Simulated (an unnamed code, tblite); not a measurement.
Removing and adding an electron: Au(CO)(SiH3) (CH₃AuOSi). Charge 0, multiplicity 1. Geometry: PBE-D4/def2-SVP. The unnamed code, gas phase; energy differences of separate SCF runs; the oxidised species was run as a doublet alone; the reduced species was run as a doublet alone.

```xyz
7

Au   -0.051    0.694   -0.551
C     0.317    2.278   -1.752
O     0.735    3.141   -2.381
Si   -0.221   -1.196    0.914
H    -0.735   -2.420    0.195
H    -1.161   -0.933    2.066
H     1.116   -1.563    1.509
```

In the def2 sets Au takes a core potential; there is no spin–orbit coupling. The xTB rows come from tblite. HOMO above LUMO, or a gap near zero within one spin, warns that the state may not be the lowest or that an electron is smeared out.

Question: Estimate orbital energies and vertical ionisation energies and electron affinities at: GFN1-xTB; GFN2-xTB; PBE-D4/def2-TZVP; PBE-D4/def2-TZVPD; r2SCAN-D4/def2-TZVP; r2SCAN-D4/def2-TZVPD; PBE0-D4/def2-TZVP; PBE0-D4/def2-TZVPD.

Answer: 
| level | −HOMO (eV) | vertical IE (eV) | −LUMO (eV) | vertical EA (eV) | HOMO–LUMO gap (eV) | IE − EA (eV) | remarks |
| --- | --- | --- | --- | --- | --- | --- | --- |
| GFN1-xTB | 10.96 | 13.82 | 9.32 | – | 1.63 | – | – |
| GFN2-xTB | 9.45 | 12.28 | 8.53 | 4.62 | 0.92 | 7.67 | – |
| PBE-D4/def2-TZVP | 6.56 | 9.42 | 3.34 | – | 3.22 | – | – |
| PBE-D4/def2-TZVPD | 6.57 | – | 3.38 | 0.61 | 3.19 | – | HOMO above zero (-1 doublet), gap within one spin near zero (-1 doublet) |
| r2SCAN-D4/def2-TZVP | 6.77 | 9.44 | 3.18 | – | 3.59 | – | – |
| r2SCAN-D4/def2-TZVPD | 6.77 | – | 3.22 | 0.64 | 3.54 | – | HOMO above zero (-1 doublet) |
| PBE0-D4/def2-TZVP | 7.43 | 9.36 | 2.42 | – | 5.01 | – | – |
| PBE0-D4/def2-TZVPD | 7.43 | – | 2.46 | 0.62 | 4.97 | – | HOMO above zero (-1 doublet) |

   A HOMO above zero means that the electron is unbound at that level or that self-interaction error raises the level; the energy of removing that electron tells which. Raw xTB energy differences between charge states are shifted by several eV; the methods need an empirical correction for them.

Time and hardware: inputs of 7 atoms, on Intel Xeon Platinum 8488C. For example: PBE0-D4/def2-TZVP single point in the unnamed code (2 runs), 0.95 to 1.9 s each on 4 threads; PBE-D4/def2-TZVPD single point in the unnamed code (2 runs), 1.1 to 12 s each on 4 threads; PBE0-D4/def2-TZVPD single point in the unnamed code (2 runs), 1.4 to 32 s each on 4 threads. The hosts were shared, so the times are rough. The unnamed code was a development build.
